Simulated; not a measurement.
Species: Fr2+. Configuration: [Hg] 6p5.

Calculated with a radial shooting solver on a logarithmic mesh with Libxc functionals: Dirac Kohn-Sham, BLYP, spin-unpolarised, spherical densities, finite nucleus; open shells fill j = l - 1/2 first; Fermi nuclear charge, rms radius 5.6951 fm.

Energy parts (hartree):
part                       energy
total                 -24318.6728
kinetic                28951.9863
electron-nucleus      -62007.4680
Hartree                 9170.3855
exchange-correlation    -433.5766

Orbitals (lengths in bohr, moments of r in powers of bohr):
\begin{tabular}{lrrrr}
orbital & occ. & eigenvalue (hartree) & <r> & small-component weight \\ \hline
1s1/2 & 2 & -3716.285 & 0.01480 & 1.12e-01 \\
2s1/2 & 2 & -679.7079 & 0.06149 & 2.61e-02 \\
2p1/2 & 2 & -654.6974 & 0.05011 & 2.62e-02 \\
2p3/2 & 4 & -547.7747 & 0.05966 & 2.26e-02 \\
3s1/2 & 2 & -168.0602 & 0.1599 & 8.87e-03 \\
3p1/2 & 2 & -156.6070 & 0.1506 & 8.83e-03 \\
3p3/2 & 4 & -132.3471 & 0.1679 & 7.78e-03 \\
3d3/2 & 4 & -113.6612 & 0.1453 & 7.67e-03 \\
3d5/2 & 6 & -108.6047 & 0.1505 & 7.40e-03 \\
4s1/2 & 2 & -41.07375 & 0.3501 & 3.14e-03 \\
4p1/2 & 2 & -35.98762 & 0.3495 & 3.04e-03 \\
4p3/2 & 4 & -29.84945 & 0.3850 & 2.64e-03 \\
4d3/2 & 4 & -21.59639 & 0.3850 & 2.43e-03 \\
4d5/2 & 6 & -20.45426 & 0.3960 & 2.33e-03 \\
4f5/2 & 6 & -9.66398 & 0.3944 & 1.98e-03 \\
4f7/2 & 8 & -9.38391 & 0.4002 & 1.94e-03 \\
5s1/2 & 2 & -8.68026 & 0.7505 & 9.33e-04 \\
5p1/2 & 2 & -6.80891 & 0.7890 & 8.44e-04 \\
5p3/2 & 4 & -5.49118 & 0.8717 & 7.11e-04 \\
5d3/2 & 4 & -2.78508 & 1.015 & 5.25e-04 \\
5d5/2 & 6 & -2.60201 & 1.048 & 4.96e-04 \\
6s1/2 & 2 & -1.58950 & 1.740 & 1.99e-04 \\
6p1/2 & 2 & -1.10808 & 1.988 & 1.51e-04 \\
6p3/2 & 3 & -0.92331 & 2.233 & 1.20e-04 \\
\end{tabular}

The highest occupied level is 6p3/2 at -25.124 eV. The density falls to 0.001 e/bohr^3 at r = 3.98 bohr.

Timing: the run behind this took 0.19 s on one thread (processor not recorded).
